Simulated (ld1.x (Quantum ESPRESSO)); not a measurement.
hafnium: PAW pseudisation with LDA (PZ), fully relativistic reference atom.

ld1.x (Quantum ESPRESSO) 7.5 input, shortened:

```
&input
   title='Hf', zed=72., rel=2, dft='PZ', iswitch=3,
   config='[Xe] 4f14 5d2 6s1 6p1', rel_dist='average'
 /
 &inputp
   pseudotype=3, lpaw=.true., tm=.true., lloc=-1, rcloc=2.25,
   nlcc=.true., new_core_ps=.true., rcore=1.70,
   which_augfun='BESSEL', rmatch_augfun=1.25
 /
6
6S  1  0   1.00   0.00  1.90  2.45  0.0
6S  1  0   0.00   0.05  1.90  2.45  0.0
5P  2  1   6.00   0.00  1.75  2.15  0.0
6P  3  1   1.00   0.00  1.75  2.15  0.0
5D  3  2   2.00   0.00  1.80  2.05  0.0
5D  3  2   0.00   2.85  1.80  2.05  0.0
 &test
   configts(1)='5p6 5d2 6s1 6p1'
 /
```

Open shells are filled in proportion to 2j + 1 (rel_dist='average').

All-electron outer shells of the reference configuration (LDA (PZ), scalar-relativistic, ld1.x):

| shell | level (eV) | outermost node (bohr) | outermost maximum (bohr) |
| --- | --- | --- | --- |
| 5s | -68.65 | 0.55 | 1.01 |
| 5p | -37.19 | 0.60 | 1.16 |
| 4f | -18.52 | – | 0.45 |
| 6s | -6.20 | 1.36 | 2.82 |
| 5d | -4.09 | 0.67 | 1.69 |
| 6p | -2.16 | 1.65 | 3.95 |

Task: Does this generation succeed?

Result: No. ld1.x (Quantum ESPRESSO) 7.5 stopped with "new_paw_hamiltonian: negative rho": the pseudo-density turned negative during the self-consistent test, most likely because a state had been found with a wrong node count and its wave set to zero before. Before that it printed "Warning: n=1, l=0 expected 0 nodes, found 1".

Timing: the calculation behind this lasted 0.74 s of wall time on one thread (processor not recorded).
